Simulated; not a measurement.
## Reading a saddle point

A first-order saddle point of CH4BBrS, closed shell, PBE0-D4/def2-TZVP, with one imaginary mode of 903i cm⁻¹:

```tsv
atom	x (Å)	y (Å)	z (Å)
B1	-0.5459	-0.0801	-0.0281
Br2	0.6607	-0.8896	-2.0872
S3	-2.1097	-0.4844	-0.4848
H4	-0.9387	-0.8934	-1.6735
C5	0.5327	0.4814	0.8946
H6	0.0679	0.8506	1.8138
H7	1.0683	1.3031	0.4135
H8	1.2649	-0.2876	1.1517
```

Program: an electronic-structure code. Basis: def2-TZVPP and def2-QZVPP. Cores are frozen in the correlated methods. Filled d shells of the heavier atoms are correlated. The def2 sets are not built for correlating such inner shells, so the correlated values are less sure here. Extrapolation: Hartree–Fock as exp(−7.88 √X), correlation as X^−2.97.

Problem. Which contacts change along the imaginary mode, and what lies on either side? (A judgement: the text doesn't fix the answer.)

Solution. The calculation gives: The step is CH₄BBrS ([CH3][B]([SH])[Br]) → CH₃BS ([CH3][B][S]) + HBr, with the molecules in contact on both sides. Shortening one way: Br2–H4; lengthening the same way: B1–Br2, S3–H4.
```tsv
pair	one side (Å)	saddle (Å)	other side (Å)
Br2–H4	2.98	1.65	1.43
B1–Br2	1.93	2.52	3.72
S3–H4	1.34	1.72	2.53
```

Problem. Which side is lower, and how far does the saddle lie above each? (To be estimated.)

Solution. By the calculation: The side with B1–Br2, S3–H4 short is lower by 25.56 kcal/mol; the saddle lies 44.60 kcal/mol above it and 19.04 kcal/mol above the other (CCSD(T) at an estimated basis limit (MP2 extrapolated from triple and quadruple zeta, plus CCSD(T) − MP2 in triple zeta); electronic energies).

T1 diagnostic: at most 0.014. The end structure is not quite a true minimum (one mode of 35i cm⁻¹).

Labels in which every atom is bracketed show which atoms are joined, not bond orders.

For scale, one of the runs: CCSD(T)/def2-TZVPP, 208 basis functions, launched by `dft run in.yaml --threads 4 --pin off --events-out ev --progress --plain --max-ram 9574MiB`. The run took 110 s on 4 CPU threads of an Intel Xeon (shared host), with 2.8 GiB of host memory at its peak.
